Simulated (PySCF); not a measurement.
PySCF input (M06-L/def2-TZVPD):

```python
from pyscf import gto, scf, dft

mol = gto.M(
    atom='''
    Be   -0.00000000   -0.00000000   -1.47034744
    Cl    0.00000000    0.00000000    0.34596410
    ''',
    basis='def2-tzvpd',
    charge=0,
    spin=1,
    symmetry='C2v',
    verbose=4,
)

mf = dft.UKS(mol, xc='m06l').density_fit(auxbasis='def2-universal-jkfit')
mf.grids.level = 4
mf.conv_tol = 1e-9
mf.max_cycle = 100
mf.max_memory = 1500
mf.kernel()
if not mf.converged:
    mf = mf.newton()
    mf.kernel(mf.make_rdm1())
mf.analyze()
```

Output:

```
PySCF version 2.14.0

[INPUT] verbose = 4
[INPUT] num. atoms = 2
[INPUT] num. electrons = 21
[INPUT] charge = 0
[INPUT] spin (= nelec alpha-beta = 2S) = 1
[INPUT] symmetry C2v subgroup None
[INPUT] Mole.unit = angstrom
[INPUT] Symbol           X                Y                Z      unit          X                Y                Z       unit  Magmom
[INPUT]  1 Be     0.000000000000   0.000000000000  -1.470347440000 AA    0.000000000000   0.000000000000  -2.778553969555 Bohr   0.0
[INPUT]  2 Cl     0.000000000000   0.000000000000   0.345964100000 AA    0.000000000000   0.000000000000   0.653777397932 Bohr   0.0

nuclear repulsion = 19.8116069573395
point group symmetry = Coov, use subgroup C2v
symmetry origin: [ 0.00000000e+00  0.00000000e+00 -5.39921758e-09]
symmetry axis x: [1. 0. 0.]
symmetry axis y: [0. 1. 0.]
symmetry axis z: [0. 0. 1.]
num. orbitals of irrep A1 = 31
num. orbitals of irrep A2 = 5
num. orbitals of irrep B1 = 16
num. orbitals of irrep B2 = 16
number of shells = 26
number of NR pGTOs = 103
number of NR cGTOs = 68
basis = def2-tzvpd
ecp = {}

******** <class 'pyscf.df.df_jk.DFSymAdaptedUKS'> ********
method = DFSymAdaptedUKS
initial guess = minao
damping factor = 0
level_shift factor = 0
DIIS = <class 'pyscf.scf.diis.CDIIS'>
diis_start_cycle = 1
diis_space = 8
diis_damp = 0
SCF conv_tol = 1e-09
SCF conv_tol_grad = None
SCF max_cycles = 100
direct_scf = False
number electrons alpha = 11  beta = 10
XC library pyscf.dft.libxc version 7.1.2
    S. Lehtola, C. Steigemann, M. J. T. Oliveira, and M. A. L. Marques,  SoftwareX 7, 1–5 (2018)
XC functionals = m06l
    Y. Zhao and D. G. Truhlar,  J. Chem. Phys. 125, 194101 (2006)
    Y. Zhao and D. G. Truhlar,  J. Chem. Phys. 125, 194101 (2006)
    Y. Zhao and D. G. Truhlar,  Theor. Chem. Acc. 120, 215 (2008)
radial grids:
    Treutler-Ahlrichs [JCP 102, 346 (1995); DOI:10.1063/1.469408] (M4) radial grids

becke partition: Becke, JCP 88, 2547 (1988); DOI:10.1063/1.454033
pruning grids: <function nwchem_prune>
grids dens level: 4
symmetrized grids: C2v
atomic radii adjust function: <function treutler_atomic_radii_adjust>
small_rho_cutoff = 0
Freeze 0 electrons in irreps []
    21 free electrons in irreps A1 A2 B1 B2
[...]
beta  HOMO (B1) = -0.3118927352957  LUMO (A1) = -0.0919036113347147
  HOMO = -0.197287166748  LUMO = -0.0919036113347  gap/eV = 2.86763
Extra cycle  E= -474.958118354189  delta_E= -6.59e-12  |g|= 1.77e-06  |ddm|= 1.91e-05
converged SCF energy = -474.958118354189  <S^2> = 0.75085242  2S+1 = 2.0008522
**** SCF Summaries ****
Total Energy =                        -474.958118354189025
Nuclear Repulsion Energy =              19.811606957339489
One-electron Energy =                 -694.383521399236315
Two-electron Energy =                  199.613796087707811
Two-electron Coulomb Energy =          230.754488055129201
DFT Exchange-Correlation Energy =      -31.140691967421382
HOMO-LUMO gap [eV] =                     2.867632606499404
Wave-function symmetry = A1
alpha occupancy for each irrep:     A1   A2   B1   B2
                                     7    0    2    2
beta  occupancy for each irrep:     A1   A2   B1   B2
                                     6    0    2    2
**** MO energy ****
alpha MO #1 (A1 #1), energy= -101.167581921952 occ= 1
alpha MO #2 (A1 #2), energy= -9.39938083530426 occ= 1
alpha MO #3 (A1 #3), energy= -7.10338441562693 occ= 1
alpha MO #4 (B1 #1), energy= -7.10042378219971 occ= 1
alpha MO #5 (B2 #1), energy= -7.1004237820902 occ= 1
alpha MO #6 (A1 #4), energy= -4.00881136669945 occ= 1
alpha MO #7 (A1 #5), energy= -0.78487776274752 occ= 1
alpha MO #8 (A1 #6), energy= -0.375843906809735 occ= 1
alpha MO #9 (B1 #2), energy= -0.313306007053745 occ= 1
alpha MO #10 (B2 #2), energy= -0.313306005680486 occ= 1
alpha MO #11 (A1 #7), energy= -0.197287166747575 occ= 1
alpha MO #12 (B2 #3), energy= -0.0507297655383017 occ= 0
alpha MO #13 (B1 #3), energy= -0.0507297623315992 occ= 0
alpha MO #14 (A1 #8), energy= 0.016841739281959 occ= 0
alpha MO #15 (A1 #9), energy= 0.0198750741159708 occ= 0
alpha MO #16 (B2 #4), energy= 0.0310018465921775 occ= 0
alpha MO #17 (B1 #4), energy= 0.0310018488151123 occ= 0
alpha MO #18 (A1 #10), energy= 0.0617628649256261 occ= 0
alpha MO #19 (B2 #5), energy= 0.0798797914782714 occ= 0
alpha MO #20 (B1 #5), energy= 0.079879795189072 occ= 0
alpha MO #21 (A1 #11), energy= 0.124956712811727 occ= 0
alpha MO #22 (A2 #1), energy= 0.172843417070222 occ= 0
alpha MO #23 (A1 #12), energy= 0.172846986139338 occ= 0
alpha MO #24 (A1 #13), energy= 0.187718037616245 occ= 0
alpha MO #25 (B2 #6), energy= 0.2085823763272 occ= 0
alpha MO #26 (B1 #6), energy= 0.208582376705758 occ= 0
alpha MO #27 (A1 #14), energy= 0.215749959983018 occ= 0
alpha MO #28 (A1 #15), energy= 0.316847434970821 occ= 0
alpha MO #29 (B2 #7), energy= 0.328064914608944 occ= 0
alpha MO #30 (B1 #7), energy= 0.328064918953888 occ= 0
alpha MO #31 (A1 #16), energy= 0.392894750565954 occ= 0
alpha MO #32 (A2 #2), energy= 0.392896055318555 occ= 0
alpha MO #33 (A1 #17), energy= 0.432195540455755 occ= 0
alpha MO #34 (B2 #8), energy= 0.463029644956087 occ= 0
alpha MO #35 (B1 #8), energy= 0.463029648494871 occ= 0
alpha MO #36 (B2 #9), energy= 0.532111296202928 occ= 0
alpha MO #37 (B1 #9), energy= 0.532111297334929 occ= 0
alpha MO #38 (A1 #18), energy= 0.572708226543039 occ= 0
alpha MO #39 (A2 #3), energy= 0.579546066960364 occ= 0
alpha MO #40 (A1 #19), energy= 0.579570138632039 occ= 0
alpha MO #41 (A1 #20), energy= 0.683622824238817 occ= 0
alpha MO #42 (B1 #10), energy= 0.688469272741671 occ= 0
alpha MO #43 (B2 #10), energy= 0.688469272841504 occ= 0
alpha MO #44 (A1 #21), energy= 0.850518079681411 occ= 0
alpha MO #45 (A1 #22), energy= 1.16873193455573 occ= 0
alpha MO #46 (A1 #23), energy= 1.95180965704226 occ= 0
alpha MO #47 (A2 #4), energy= 1.95183588809595 occ= 0
alpha MO #48 (B1 #11), energy= 1.99820927079728 occ= 0
alpha MO #49 (B2 #11), energy= 1.9982092759996 occ= 0
alpha MO #50 (A1 #24), energy= 2.0156935389758 occ= 0
alpha MO #51 (B1 #12), energy= 2.11810616367763 occ= 0
alpha MO #52 (B2 #12), energy= 2.11810616368634 occ= 0
alpha MO #53 (A2 #5), energy= 2.12157225505338 occ= 0
alpha MO #54 (A1 #25), energy= 2.12160698318757 occ= 0
alpha MO #55 (B1 #13), energy= 2.20320939640254 occ= 0
alpha MO #56 (B2 #13), energy= 2.20320940127955 occ= 0
alpha MO #57 (B1 #14), energy= 2.4217063933164 occ= 0
alpha MO #58 (B2 #14), energy= 2.42170640728551 occ= 0
alpha MO #59 (A1 #26), energy= 2.43539162592951 occ= 0
alpha MO #60 (A1 #27), energy= 2.69369835940109 occ= 0
alpha MO #61 (B1 #15), energy= 5.18266192444737 occ= 0
alpha MO #62 (B2 #15), energy= 5.18266192621625 occ= 0
alpha MO #63 (A1 #28), energy= 5.8919878039622 occ= 0
alpha MO #64 (A1 #29), energy= 7.34447391735429 occ= 0
alpha MO #65 (B2 #16), energy= 10.8644286973953 occ= 0
alpha MO #66 (B1 #16), energy= 10.8644286981576 occ= 0
alpha MO #67 (A1 #30), energy= 11.0744702015172 occ= 0
alpha MO #68 (A1 #31), energy= 25.0275472815939 occ= 0
beta  MO #1 (A1 #1), energy= -101.167210971498 occ= 1
beta  MO #2 (A1 #2), energy= -9.39915389118933 occ= 1
beta  MO #3 (A1 #3), energy= -7.10241880429566 occ= 1
beta  MO #4 (B1 #1), energy= -7.10024887550303 occ= 1
beta  MO #5 (B2 #1), energy= -7.10024887648984 occ= 1
beta  MO #6 (A1 #4), energy= -4.00241929733546 occ= 1
beta  MO #7 (A1 #5), energy= -0.783228547765244 occ= 1
beta  MO #8 (A1 #6), energy= -0.373430194794704 occ= 1
beta  MO #9 (B2 #2), energy= -0.31189273859454 occ= 1
beta  MO #10 (B1 #2), energy= -0.3118927352957 occ= 1
beta  MO #11 (A1 #7), energy= -0.0919036113347147 occ= 0
beta  MO #12 (B2 #3), energy= -0.00669357060585618 occ= 0
beta  MO #13 (B1 #3), energy= -0.00669355617717748 occ= 0
beta  MO #14 (A1 #8), energy= 0.0348997765630799 occ= 0
beta  MO #15 (B1 #4), energy= 0.0627114170162653 occ= 0
beta  MO #16 (B2 #4), energy= 0.062711422886391 occ= 0
beta  MO #17 (A1 #9), energy= 0.0992279156344615 occ= 0
beta  MO #18 (B1 #5), energy= 0.152283046092119 occ= 0
beta  MO #19 (B2 #5), energy= 0.152283051496036 occ= 0
beta  MO #20 (A1 #10), energy= 0.168856531402046 occ= 0
beta  MO #21 (A2 #1), energy= 0.169596948365203 occ= 0
beta  MO #22 (A1 #11), energy= 0.169600333923099 occ= 0
beta  MO #23 (A1 #12), energy= 0.183239171927518 occ= 0
beta  MO #24 (A1 #13), energy= 0.214929769536177 occ= 0
beta  MO #25 (B2 #6), energy= 0.289713191785939 occ= 0
beta  MO #26 (B1 #6), energy= 0.289713217862195 occ= 0
beta  MO #27 (A1 #14), energy= 0.324885535995918 occ= 0
beta  MO #28 (B2 #7), energy= 0.356367667510211 occ= 0
beta  MO #29 (B1 #7), energy= 0.356367689519818 occ= 0
beta  MO #30 (A1 #15), energy= 0.4042727904217 occ= 0
beta  MO #31 (A2 #2), energy= 0.404274622657179 occ= 0
beta  MO #32 (A1 #16), energy= 0.440754302760588 occ= 0
beta  MO #33 (B2 #8), energy= 0.490826154080468 occ= 0
beta  MO #34 (B1 #8), energy= 0.490826185643382 occ= 0
[...]
```
